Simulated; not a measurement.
Reactions of C3H8BFO, SMILES `CCOB(C)F`.

Program: an electronic-structure code. Geometries: PBE0-D4/def2-TZVP. ΔE: electronic, gas phase. CCSD(T)/CBS is the MP2 limit (def2-TZVPP, def2-QZVPP) plus CCSD(T) − MP2 in def2-TZVPP, frozen cores. This one scheme is used for every species. DFT in def2-TZVPP. B3LYP here is the variant with VWN-RPA as its local correlation; programs differ in this. def2 core potentials past Kr. For Br, Se, Sn outer-core shells are correlated without core-valence functions, which leaves a few kJ/mol of doubt a bond. Scalar relativity is left out up to krypton. Each species was taken in one conformer, which may not be the lowest. Close contacts that the SMILES don't draw, and that count in the energies: Al···F 2.01 Å in `CB(F)[NH][AlH2]`.

```
                                                             reaction  B3LYP-D4 (kJ/mol)  r2SCAN-D4 (kJ/mol)  ωB97X-V (kJ/mol)  ωB97M-V (kJ/mol)  CCSD(T)/CBS(def2) (kJ/mol)
                             `CCOB(C)F` + H₂Se → `CB(F)[SeH]` + `CCO`                 87                  82                85                87                          81
                    `CCOB(C)F` + `OCO[SiH3]` → `C[SiH2]OCO` + `CCOBF`                 -4                  -4                -4                -5                          -5
               `CCOB(C)F` + `[NH2][AlH2]` → `CB(F)[NH][AlH2]` + `CCO`                 39                  31                33                31                          30
`CCOB(C)F` + `O[Si](O)([SiH3])Br` → `CO[Si](O)([SiH3])Br` + `COB(C)F`                 65                  72                68                71                          73
                 `CCOB(C)F` + `[OH][SnH3]` → `CC[O][SnH3]` + `CB(O)F`                  2                   2                 3                 3                           1
                          `CCOB(C)F` + `O=COCO` → `COCOC=O` + `CCOBF`                101                 109               103               108                         108
                                      `CCOB(C)F` + H₂ → `CBF` + `CCO`                134                 139               131               134                         133
```

Largest T1 diagnostic: 0.015, for `O=COCO`.

Wall times of runs on species here (2 to 14 atoms): PBE0-D4/def2-TZVPP single point (19 runs), 0.05 to 6 s each on 2 to 4 threads, plus one NVIDIA H100 GPU for 2 of the runs; wB97X-V/def2-TZVPP single point (19 runs), 0.15 to 13 s each on 2 to 4 threads, plus one NVIDIA H100 GPU for 2 of the runs; PBE0-D4/def2-TZVP relaxation (19 runs), 0.15 to 57 s each on 2 to 4 threads, plus one NVIDIA H100 GPU for 2 of the runs; PBE0-D4/def2-TZVP vibrational analysis (16 runs), 0.15 s to 4.2 min each on 2 to 4 threads. They ran on various AMD EPYC, Arm Neoverse and Intel Xeon processors (where recorded). Some hosts and some GPUs were shared with other jobs. The program was a development build.
